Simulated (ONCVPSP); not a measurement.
## Fr (Z = 87): ONCV pseudisation with PBEsol, scalar-relativistic reference atom.

ONCVPSP 4.0.1 was run on this input:

```
# ATOM AND REFERENCE CONFIGURATION
# atsym  z   nc   nv     iexc    psfile
  Fr 87.00   13    3  -116133      upf
#
#   n    l    f
    1    0    2.00
    2    0    2.00
    2    1    6.00
    3    0    2.00
    3    1    6.00
    3    2   10.00
    4    0    2.00
    4    1    6.00
    4    2   10.00
    4    3   14.00
    5    0    2.00
    5    1    6.00
    5    2   10.00
    6    0    2.00
    6    1    6.00
    7    0    0.50
#
# PSEUDOPOTENTIAL AND OPTIMIZATION
# lmax
    2
#
#   l,   rc,      ep,       ncon, nbas, qcut
    0    3.30    0.00    4    8    3.80
    1    2.20    0.00    3    8    4.30
    2    3.45    0.16    3    8    2.80
#
# LOCAL POTENTIAL
# lloc, lpopt,  rc(5),   dvloc0
    4    5    2.00    1.00
#
# VANDERBILT-KLEINMAN-BYLANDER PROJECTORs
# l, nproj, debl
    0    2    3.70
    1    2    2.20
    2    2    1.80
#
# MODEL CORE CHARGE
# icmod, fcfact, rcfact
    3    3.75    1.05
#
# LOG DERIVATIVE ANALYSIS
# epsh1, epsh2, depsh
   -3.00    5.00    0.02
#
# OUTPUT GRID
# rlmax, drl
    6.00    0.01
#
# TEST CONFIGURATIONS
# ncnf
    4
# nvcnf
#   n    l    f
    3
    6    0    2.00
    6    1    6.00
    7    0    1.00
#
    3
    6    0    2.00
    6    1    6.00
    7    0    0.00
#
    4
    6    0    2.00
    6    1    6.00
    7    0    0.00
    7    1    1.00
#
    4
    6    0    2.00
    6    1    6.00
    7    0    0.00
    6    2    1.00
#
```

Command:

```bash
oncvpsp.x < Fr.dat > Fr.out
```

The program printed (shortened: citation, most of the input echo, consistency checks and plot data are left out):

```
ONCVPSP  (Optimized Norm-Conservinng Vanderbilt PSeudopotential)
scalar-relativistic version 4.0.1

#   n    l    f        energy (Ha)
    1    0    2.00    -3.7259844E+03
    2    0    2.00    -6.8170464E+02
    2    1    6.00    -5.7606281E+02
    3    0    2.00    -1.6821858E+02
    3    1    6.00    -1.3846162E+02
    3    2   10.00    -1.1047075E+02
    4    0    2.00    -4.0753997E+01
    4    1    6.00    -3.1018508E+01
    4    2   10.00    -2.0493980E+01
    4    3   14.00    -9.0665205E+00
    5    0    2.00    -8.2420445E+00
    5    1    6.00    -5.3650475E+00
    5    2   10.00    -2.2086187E+00
    6    0    2.00    -1.1397353E+00
    6    1    6.00    -5.4016417E-01
    7    0    0.50    -1.4481288E-01

Reference configufation results
  iterations    24
  all-electron total energy (Ha)   -2.42523640D+04

Begin loop to  construct optimized pseudo wave functions
and semi-local pseudopoentials for all angular momenta

Calculating optimized projector #   1

 for l=   0

    Fraction of norm inside rc  0.985230
    Optimizing pswf for qcut=   3.80 a_B^-1,  ecut=   7.23 Ha
    Residual kinetic energy error=  4.50D-07 Ha

    Energy error per electron        Cutoff
         Ha          eV             Ha
         0.01000     0.27211        1.50
         0.00100     0.02721        3.39
         0.00010     0.00272        5.01
         0.00001     0.00027        6.16

Calculating optimized projector #   2

 for l=   0

    Fraction of norm inside rc  0.131943
    Optimizing pswf for qcut=   3.80 a_B^-1,  ecut=   7.23 Ha
    Residual kinetic energy error=  2.32D-06 Ha

    Energy error per electron        Cutoff
         Ha          eV             Ha
         0.01000     0.27211        1.31
         0.00100     0.02721        3.59
         0.00010     0.00272        5.33
         0.00001     0.00027        6.77

   Wellstate for l =  1  n =  8
     eigenvalue =   1.6598
     asymptotic potential =   2.1598
     half-point radius =  4.2776

Calculating optimized projector #   1

 for l=   1

    Fraction of norm inside rc  0.524561
    Optimizing pswf for qcut=   4.30 a_B^-1,  ecut=   9.25 Ha
    Residual kinetic energy error=  1.71D-04 Ha

    Energy error per electron        Cutoff
         Ha          eV             Ha
         0.01000     0.27211        4.68
         0.00100     0.02721        7.52
         0.00010     0.00272       12.74
         0.00001     0.00027       48.54

Calculating optimized projector #   2

 for l=   1

    Fraction of norm inside rc  0.106031
    Optimizing pswf for qcut=   4.30 a_B^-1,  ecut=   9.25 Ha
    Residual kinetic energy error=  8.43D-04 Ha

    Energy error per electron        Cutoff
         Ha          eV             Ha
         0.01000     0.27211        6.66
         0.00100     0.02721        9.17
         0.00010     0.00272       22.79
         0.00001     0.00027       53.66

WARNING wellstate: moderately localized bound state found for n= 6 l=  2
WARNING scattering state with energy  0.05000000
WARNING will be used for the first projector

   Wellstate for l =  2  n =  7
     eigenvalue =   0.0500
     asymptotic potential =   0.5500
     half-point radius = 17.0156

   Wellstate for l =  2  n =  9
     eigenvalue =   1.8500
     asymptotic potential =   2.3500
     half-point radius =  6.3361

Calculating optimized projector #   1

 for l=   2

    Fraction of norm inside rc  0.161857
    Optimizing pswf for qcut=   2.80 a_B^-1,  ecut=   3.93 Ha
    Residual kinetic energy error=  8.93D-06 Ha

    Energy error per electron        Cutoff
         Ha          eV             Ha
         0.01000     0.27211        1.54
         0.00100     0.02721        2.43
         0.00010     0.00272        3.27
         0.00001     0.00027        4.11

Calculating optimized projector #   2

 for l=   2

    Fraction of norm inside rc  0.209763
    Optimizing pswf for qcut=   2.80 a_B^-1,  ecut=   3.93 Ha
    Residual kinetic energy error=  8.95D-04 Ha

    Energy error per electron        Cutoff
         Ha          eV             Ha
         0.01000     0.27211        3.44
         0.00100     0.02721        3.92
         0.00010     0.00272        4.43
         0.00001     0.00027       10.75

Construct Vanderbilt / Kleinmman-Bylander projectors

B matrix Hermiticity error, ll=   0
   1   2    6.1417E-05

  Orthonormal projector coefficients  3.1073E+00  5.1797E-01

B matrix Hermiticity error, ll=   1
   1   2   -1.9444E-04

  Orthonormal projector coefficients  3.8355E+00  6.3766E-01

B matrix Hermiticity error, ll=   2
   1   2   -3.5866E-05

  Orthonormal projector coefficients  1.8793E+00  2.8617E-01

Model core correction analysis
  based on d2Exc/dn_idn_j

d2excae - all-electron derivatives

   -2.176419D-02   -1.701622D-02   -1.615438D-03
   -1.701618D-02   -1.912640D-02   -4.903865D-03
   -1.613190D-03   -4.894767D-03   -4.137348D-02

d2excps - pseudofunction derivatives with no core correction

   -3.965289D-02   -2.113480D-02   -3.252071D-03
   -2.113602D-02   -2.194005D-02   -5.231028D-03
   -3.250913D-03   -5.221878D-03   -4.154704D-02

rms 2nd derivative error    6.389772E-03

rmatch, rhocmatch    1.5461    1.6199

Teter function model core charge with specified parameters

d2excps - pseudofunction derivatives with core correction

   -2.826888D-02   -1.854422D-02   -2.273797D-03
   -1.854432D-02   -2.113571D-02   -5.022433D-03
   -2.271614D-03   -5.013264D-03   -4.146103D-02

rms 2nd derivative error    2.401874E-03

Pseudoatom total energy  -19.452205

Diagnostic tests using Vanderbilt-Kleinman-Bylander pseudopotentials
  1 or more projectors used as specified by nproj input data

   l    rcore       rmatch      e in        delta e   norm test  slope test

   0   3.3050194   3.4053669  -1.1397353   0.0000003   1.0000975   1.0000899
   0   3.3050194   3.4053669  -0.1448129   0.0000002   1.0000127   1.0000104

   1   2.2004491   2.2672595  -0.5401642   0.0000415   1.0000733   1.0002988
   1   2.2004491   2.2672595   1.6598358   0.0000150   1.0003036   1.0003036

   2   3.4670320   3.5722986   0.0500000  -0.0000057   1.0000268   1.0000268
   2   3.4670320   3.5722986   1.8500000   0.0000431   1.0001161   1.0001161

 Testing for bound ghosts
   n   l    E NL Schr. Eq   E Basis Diag.   E Cutoff

   1   0       -1.139735       -1.139734     24.32
   2   0       -0.144813       -0.139781     24.32

   2   1       -0.540123       -0.539670     62.33

   3   2       -0.071400       -0.066222     28.70

 Testing for highly-localized positive-energy ghosts
       l    <radius>/rc     E Basis Diag.   E Cutoff

Test configuration 0

   n   l     f        eae           eps        diff
   1   0  2.0000-3725.98442620
   2   0  2.0000 -681.70464425
   2   1  6.0000 -576.06280693
   3   0  2.0000 -168.21858461
   3   1  6.0000 -138.46161576
   3   2 10.0000 -110.47074608
   4   0  2.0000  -40.75399664
   4   1  6.0000  -31.01850798
   4   2 10.0000  -20.49398029
   4   3 14.0000   -9.06652049
   5   0  2.0000   -8.24204451
   5   1  6.0000   -5.36504755
   5   2 10.0000   -2.20861867
   6   0  2.0000   -1.13973534   -1.13973507    2.69D-07
   6   1  6.0000   -0.54016417   -0.54012263    4.15D-05
   7   0  0.5000   -0.14481288   -0.14481269    1.88D-07

    Total energies and differences
      AE_ref= -2.42523640D+04  AE_tst= -2.42523640D+04  dif=  0.00D+00
      PS_ref= -1.94522045D+01  PS_tst= -1.94522045D+01  dif= -1.07D-14
      PSP excitation error=  1.07D-14

Test configuration 1

   n   l     f        eae           eps        diff
   1   0  2.0000-3725.89292583
   2   0  2.0000 -681.61315925
   2   1  6.0000 -575.97132875
   3   0  2.0000 -168.12708931
   3   1  6.0000 -138.37012183
   3   2 10.0000 -110.37925153
   4   0  2.0000  -40.66251118
   4   1  6.0000  -30.92702658
   4   2 10.0000  -20.40250219
   4   3 14.0000   -8.97504346
   5   0  2.0000   -8.15062782
   5   1  6.0000   -5.27366543
   5   2 10.0000   -2.11730889
   6   0  2.0000   -1.04856500   -1.04829046    2.75D-04
   6   1  6.0000   -0.44997080   -0.44993411    3.67D-05
   7   0  1.0000   -0.07974543   -0.07974173    3.70D-06

    Total energies and differences
      AE_ref= -2.42523640D+04  AE_tst= -2.42524199D+04  dif= -5.59D-02
      PS_ref= -1.94522045D+01  PS_tst= -1.95080949D+01  dif= -5.59D-02
      PSP excitation error=  2.50D-06

Test configuration 2

   n   l     f        eae           eps        diff
   1   0  2.0000-3726.08800031
   2   0  2.0000 -681.80819298
   2   1  6.0000 -576.16634395
   3   0  2.0000 -168.32215060
   3   1  6.0000 -138.56517940
   3   2 10.0000 -110.57431086
   4   0  2.0000  -40.85754523
   4   1  6.0000  -31.12204959
   4   2 10.0000  -20.59751623
   4   3 14.0000   -9.17005460
   5   0  2.0000   -8.34547495
   5   1  6.0000   -5.46841937
   5   2 10.0000   -2.31187002
   6   0  2.0000   -1.24264738   -1.24313153   -4.84D-04
   6   1  6.0000   -0.64120160   -0.64117123    3.04D-05

    Total energies and differences
      AE_ref= -2.42523640D+04  AE_tst= -2.42522740D+04  dif=  9.00D-02
      PS_ref= -1.94522045D+01  PS_tst= -1.93621519D+01  dif=  9.01D-02
      PSP excitation error= -8.12D-06

Test configuration 3

   n   l     f        eae           eps        diff
   1   0  2.0000-3725.94870823
   2   0  2.0000 -681.66897305
   2   1  6.0000 -576.02711869
   3   0  2.0000 -168.18297198
   3   1  6.0000 -138.42600092
   3   2 10.0000 -110.43513146
   4   0  2.0000  -40.71840415
   4   1  6.0000  -30.98291355
   4   2 10.0000  -20.45838510
   4   3 14.0000   -9.03092764
   5   0  2.0000   -8.20644821
   5   1  6.0000   -5.32942748
   5   2 10.0000   -2.17296827
   6   0  2.0000   -1.10429466   -1.10468182   -3.87D-04
   6   1  6.0000   -0.50375069   -0.50370856    4.21D-05
   7   1  1.0000   -0.04619898   -0.04620048   -1.50D-06

    Total energies and differences
      AE_ref= -2.42523640D+04  AE_tst= -2.42523614D+04  dif=  2.64D-03
      PS_ref= -1.94522045D+01  PS_tst= -1.94495752D+01  dif=  2.63D-03
      PSP excitation error=  1.38D-05

Test configuration 4

   n   l     f        eae           eps        diff
   1   0  2.0000-3725.91903421
   2   0  2.0000 -681.63873223
   2   1  6.0000 -575.99690680
   3   0  2.0000 -168.15269031
   3   1  6.0000 -138.39572292
   3   2 10.0000 -110.40481921
   4   0  2.0000  -40.68811014
   4   1  6.0000  -30.95261417
   4   2 10.0000  -20.42807025
   4   3 14.0000   -9.00060839
   5   0  2.0000   -8.17602361
   5   1  6.0000   -5.29897805
   5   2 10.0000   -2.14231084
   6   0  2.0000   -1.07275154   -1.07395433   -1.20D-03
   6   1  6.0000   -0.47402283   -0.47410231   -7.95D-05
   6   2  1.0000   -0.02230691   -0.02231407   -7.16D-06

    Total energies and differences
      AE_ref= -2.42523640D+04  AE_tst= -2.42523493D+04  dif=  1.47D-02
      PS_ref= -1.94522045D+01  PS_tst= -1.94374373D+01  dif=  1.48D-02
      PSP excitation error= -7.30D-05
```

The run took about 6.2 s on one core of a shared server CPU.
